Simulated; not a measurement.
**Nudged elastic band run: FGeH5O3**

Input:

```yaml
crystal:
  periodic: [false, false, false]
  atoms:
    - { symbol: Ge, position_ang: [-0.322712, -0.280004, -0.296103] }
    - { symbol: F, position_ang: [-0.054096, 0.299197, 1.336311] }
    - { symbol: O, position_ang: [1.134012, -0.242369, -1.299947] }
    - { symbol: H, position_ang: [1.651225, -1.060773, -1.16863] }
    - { symbol: O, position_ang: [-1.509788, 0.83525, -0.984509] }
    - { symbol: H, position_ang: [-1.322774, 0.963193, -1.934541] }
    - { symbol: O, position_ang: [-0.833902, -1.973522, -0.133466] }
    - { symbol: H, position_ang: [-1.384746, -2.08788, 0.664594] }
    - { symbol: H, position_ang: [1.857636, 2.494901, 2.578462] }
    - { symbol: H, position_ang: [1.389944, 1.963307, 2.27673] }
basis:
  gaussian: { orbitals: def2-SVP }
hamiltonian:
  xc: pbe
neb:
  order_check: false
  images: 5
  f_tol: 0.05
  max_iterations: 60
  final_atoms:
    - { symbol: Ge, position_ang: [0.37408792, 0.22832344, -0.33619257] }
    - { symbol: F, position_ang: [-0.73063976, 0.35533928, 2.61193283] }
    - { symbol: O, position_ang: [1.37050607, -0.30709694, -1.71585085] }
    - { symbol: H, position_ang: [1.51748274, -1.26966675, -1.63785391] }
    - { symbol: O, position_ang: [-0.90455153, 1.32155543, -0.92783271] }
    - { symbol: H, position_ang: [-1.36548277, 0.92317399, -1.69075052] }
    - { symbol: O, position_ang: [-0.2113356, -1.29583889, 0.38771727] }
    - { symbol: H, position_ang: [-0.58886239, -1.07684809, 1.26682484] }
    - { symbol: H, position_ang: [1.14781213, 1.11916594, 0.67968012] }
    - { symbol: H, position_ang: [-0.0042178, 0.9131926, 2.40122651] }
  initial_path:
    images:
      - { positions_ang: [[-0.322712, -0.280004, -0.296103], [-0.054096, 0.299197, 1.336311], [1.134012, -0.242369, -1.299947], [1.651225, -1.060773, -1.16863], [-1.509788, 0.83525, -0.984509], [-1.322774, 0.963193, -1.934541], [-0.833902, -1.973522, -0.133466], [-1.384746, -2.08788, 0.664594], [1.857636, 2.494901, 2.578462], [1.389944, 1.963307, 2.27673]] }
      - { positions_ang: [[-0.21492286, -0.19026218, -0.19402598], [-0.03687416, 0.26719324, 1.56714672], [1.31288289, -0.18277572, -1.05810594], [1.76494521, -1.04748394, -0.97569274], [-1.28652739, 1.00972625, -0.89934274], [-1.48058118, 1.00895605, -1.59861108], [-0.83068945, -1.82027664, -0.23048698], [-1.34899511, -2.02458974, 0.57380604], [1.55908376, 2.16698132, 1.86459292], [1.16647729, 1.72383137, 1.98962079]] }
      - { positions_ang: [[-0.10713372, -0.10052035, -0.09194897], [-0.01965232, 0.23518947, 1.79798244], [1.49175379, -0.12318245, -0.81626488], [1.87866542, -1.03419488, -0.78275548], [-1.06326679, 1.1842025, -0.81417647], [-1.63838836, 1.0547191, -1.26268116], [-0.82747689, -1.66703128, -0.32750797], [-1.31324422, -1.96129948, 0.48301807], [1.26053152, 1.83906163, 1.15072384], [0.94301057, 1.48435574, 1.70251157]] }
      - { positions_ang: [[0.00065542, -0.01077853, 0.01012805], [-0.00243047, 0.20318571, 2.02881816], [1.67062468, -0.06358917, -0.57442381], [1.99238562, -1.02090582, -0.58981823], [-0.84000618, 1.35867875, -0.72901021], [-1.79619554, 1.10048215, -0.92675123], [-0.82426434, -1.51378592, -0.42452895], [-1.27749333, -1.89800922, 0.39223011], [0.96197928, 1.51114195, 0.43685475], [0.71954386, 1.24488011, 1.41540236]] }
      - { positions_ang: [[0.12513292, 0.06892213, -0.10531216], [-0.2451669, 0.25390357, 2.22318972], [1.57058514, -0.14475843, -0.95489949], [1.83408466, -1.10382613, -0.93916345], [-0.8615213, 1.34630431, -0.79528437], [-1.65262461, 1.04137943, -1.18141766], [-0.61995476, -1.44113691, -0.15378021], [-1.04794968, -1.62428884, 0.68376168], [1.02392356, 1.38048328, 0.51779654], [0.47828997, 1.1343176, 1.74401041]] }
      - { positions_ang: [[0.24961042, 0.14862278, -0.22075236], [-0.48790333, 0.30462142, 2.41756127], [1.4705456, -0.22592768, -1.33537517], [1.6757837, -1.18674644, -1.28850868], [-0.88303641, 1.33392987, -0.86155854], [-1.50905369, 0.98227671, -1.43608409], [-0.41564518, -1.3684879, 0.11696853], [-0.81840604, -1.35056847, 0.97529326], [1.08586785, 1.24982461, 0.59873833], [0.23703609, 1.0237551, 2.07261846]] }
      - { positions_ang: [[0.37408792, 0.22832344, -0.33619257], [-0.73063976, 0.35533928, 2.61193283], [1.37050607, -0.30709694, -1.71585085], [1.51748274, -1.26966675, -1.63785391], [-0.90455153, 1.32155543, -0.92783271], [-1.36548277, 0.92317399, -1.69075052], [-0.2113356, -1.29583889, 0.38771727], [-0.58886239, -1.07684809, 1.26682484], [1.14781213, 1.11916594, 0.67968012], [-0.0042178, 0.9131926, 2.40122651]] }
```

Launched with:

```bash
$ dft run input.yaml --threads 2 --pin off --max-ram 3072MiB --backend cpu --events-out ev --progress --plain --runs-dir out
```

Output, in part (warnings, iteration lines, the closing report on the highest movable image, with atoms numbered from 0):

```
NEB end point (image 0): max|allowed force component| = 1.571e-2 eV/Å (the criterion of neb.relax_end_points is 1.000e-2)
NEB end point (image 6): max|allowed force component| = 2.131e-2 eV/Å (the criterion of neb.relax_end_points is 1.000e-2)
NEB iter   1: max|band force component| = 3.123e1 eV/Å  barrier→ = 3.7949 eV  barrier← = 3.3773 eV  Δτ_max = 0.2000 Å  (197 SCF iters)
NEB iter   2: max|band force component| = 1.516e0 eV/Å  barrier→ = 1.6279 eV  barrier← = 1.2103 eV  Δτ_max = 0.2000 Å  (175 SCF iters)
NEB iter   3: max|band force component| = 3.494e0 eV/Å  barrier→ = 1.4638 eV  barrier← = 1.0462 eV  Δτ_max = 0.1005 Å  (157 SCF iters)
NEB iter   4: max|band force component| = 1.141e0 eV/Å  barrier→ = 1.3458 eV  barrier← = 0.9282 eV  Δτ_max = 0.1928 Å  (147 SCF iters)
NEB iter   5: max|band force component| = 1.510e0 eV/Å  barrier→ = 1.2491 eV  barrier← = 0.8315 eV  Δτ_max = 0.0982 Å  (149 SCF iters)
NEB iter   6: max|band force component| = 5.719e-1 eV/Å  barrier→ = 1.1745 eV  barrier← = 0.7569 eV  CI = image 4  Δτ_max = 0.1904 Å  (142 SCF iters)
NEB iter   7: max|band force component| = 9.896e-1 eV/Å  barrier→ = 1.3228 eV  barrier← = 0.9052 eV  CI = image 4  Δτ_max = 0.2000 Å  (150 SCF iters)
NEB iter   8: max|band force component| = 6.265e-1 eV/Å  barrier→ = 1.3315 eV  barrier← = 0.9140 eV  CI = image 4  Δτ_max = 0.2000 Å  (149 SCF iters)
NEB iter   9: max|band force component| = 6.703e-1 eV/Å  barrier→ = 1.4518 eV  barrier← = 1.0342 eV  CI = image 4  Δτ_max = 0.2000 Å  (149 SCF iters)
NEB iter  10: max|band force component| = 6.851e-1 eV/Å  barrier→ = 1.6317 eV  barrier← = 1.2141 eV  CI = image 4  Δτ_max = 0.0991 Å  (151 SCF iters)
NEB iter  11: max|band force component| = 8.198e-1 eV/Å  barrier→ = 1.5900 eV  barrier← = 1.1724 eV  CI = image 4  Δτ_max = 0.0996 Å  (143 SCF iters)
NEB iter  12: max|band force component| = 3.451e-1 eV/Å  barrier→ = 1.5639 eV  barrier← = 1.1463 eV  CI = image 4  Δτ_max = 0.1943 Å  (143 SCF iters)
NEB iter  13: max|band force component| = 8.241e-1 eV/Å  barrier→ = 1.5542 eV  barrier← = 1.1366 eV  CI = image 4  Δτ_max = 0.0999 Å  (149 SCF iters)
NEB iter  14: max|band force component| = 2.111e-1 eV/Å  barrier→ = 1.5456 eV  barrier← = 1.1280 eV  CI = image 4  Δτ_max = 0.1149 Å  (148 SCF iters)
NEB iter  15: max|band force component| = 5.764e-2 eV/Å  barrier→ = 1.5439 eV  barrier← = 1.1263 eV  CI = image 4  Δτ_max = 0.0558 Å  (143 SCF iters)
NEB iter  16: max|band force component| = 5.164e-2 eV/Å  barrier→ = 1.5434 eV  barrier← = 1.1258 eV  CI = image 4  Δτ_max = 0.0403 Å  (138 SCF iters)
NEB iter  17: max|band force component| = 2.275e-2 eV/Å  barrier→ = 1.5427 eV  barrier← = 1.1251 eV  CI = image 4  Δτ_max = 0.0108 Å  (259 SCF iters)
NEB iter  18: max|band force component| = 2.275e-2 eV/Å  barrier→ = 1.5424 eV  barrier← = 1.1249 eV  CI = image 4  Δτ_max = 0.0000 Å  (58 SCF iters)
Total energy: -65426.55638342 eV, -2404.3815993779 hartree
Atom 0 at     0.165613     0.200294    -0.036212 Å, force     0.009691     0.003603    -0.005395 eV/Å
Atom 1 at    -0.133310     0.191186     2.011431 Å, force     0.003775    -0.003909     0.002845 eV/Å
Atom 2 at     1.726025    -0.202195    -0.800289 Å, force    -0.013156    -0.003501     0.009167 eV/Å
Atom 3 at     1.663956    -1.141589    -1.070683 Å, force     0.004887     0.006363     0.000076 eV/Å
Atom 4 at    -0.929371     1.368494    -0.816724 Å, force     0.009180     0.001263    -0.000033 eV/Å
Atom 5 at    -1.642840     0.852902    -1.244217 Å, force    -0.003910    -0.004659    -0.000700 eV/Å
Atom 6 at    -0.668193    -1.391737    -0.129073 Å, force    -0.007749     0.004527    -0.004422 eV/Å
Atom 7 at    -1.097832    -1.587616     0.725207 Å, force     0.002180    -0.000803     0.005375 eV/Å
Atom 8 at     0.981011     1.537430     0.798309 Å, force    -0.007655    -0.002098     0.003654 eV/Å
Atom 9 at     0.539740     1.084132     1.601153 Å, force     0.002758    -0.000786    -0.010568 eV/Å
Dipole moment:    -0.212489    -0.285355     0.042573 e Å
```

It converged. The band force fell under the threshold earlier too, but the program's further tests of the path sent the band on. Neighbouring images differ by up to 1.3 eV, so the band resolves the path poorly. A vibrational analysis at the climbing image gives one clearly imaginary mode, 895i cm⁻¹: a first-order saddle point. The orbitals stay closed-shell, which can raise the energy where a bond breaks towards radicals; this wasn't checked here.

Final band (atoms are numbered from 1 in the order of the input):

| image | path coordinate (Å) | energy (kJ/mol) | Ge1–F2 (Å) | H9–H10 (Å) | Ge1–H9 (Å) |
| --- | --- | --- | --- | --- | --- |
| 0 | 0.00 | 0.0 | 1.75 | 0.77 | 4.55 |
| 1 | 1.09 | 0.7 | 1.75 | 0.77 | 4.05 |
| 2 | 2.18 | 4.5 | 1.75 | 0.77 | 3.30 |
| 3 | 3.28 | 25.7 | 1.77 | 0.77 | 2.50 |
| 4 | 4.36 | 148.8 | 2.07 | 1.02 | 1.77 |
| 5 | 5.54 | 58.9 | 2.82 | 1.52 | 1.57 |
| 6 | 6.71 | 40.3 | 3.15 | 2.08 | 1.56 |

Run time: 92 s on 2 threads of Intel(R) Xeon(R) 6975P-C (Granite Rapids) (shared host), peak memory 0.16 GiB.
